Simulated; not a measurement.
An input meant for K2I⁺ (charge 1, singlet; with a point charge).

```yaml
crystal:
  periodic: [true, true, true]
  atoms:
    - {symbol: K, position_ang: [-2.514662, -1.617830, 1.201218]}
    - {symbol: K, position_ang: [2.515384, 1.616785, -1.201134]}
    - {symbol: I, position_ang: [-0.000712, 0.001045, -0.000084]}
basis:
  gaussian: {orbitals: def2-mTZVPP, point_charges: [{charge: -1.00, position_ang: [7.369, 0.631, -0.953]}]}
total_charge: 1
hamiltonian: {xc: {name: PBE0-DH}}
scf: {omitted_lower_state_checks: [starts]}
```

```sh
$ dft run in.yaml --threads 4 --pin off --events-out ev --progress --plain --max-ram 3916MiB
```

(1) Predict how the program answers.

Answers

(1) The program refused the input. The species is marked periodic without a cell.
```
Error: YAML parse error: error: line 2 column 3: crystal: missing field `lattice` (a structure is typed as `lattice` and `atoms`, a molecule's as `atoms` in Å alone, or read from a run's directory, `checkpoint`)
 --> <input>:2:3
  |
1 | crystal:
2 |   periodic: [true, true, true]
  |   ^ crystal: missing field `lattice` (a structure is typed as `lattice` and `atoms`, a molecule's as `atoms` in Å alone, or read from a run's directory, `checkpoint`)
3 |   atoms:
4 |     - {symbol: K, position_ang: [-2.514662, -1.617830, 1.201218]}
  |
```

The run behind this (3 atoms in its input) lasted 0.05 s of wall time on 4 threads of Arm Neoverse V2. The host was shared with other jobs. The program was a development build.
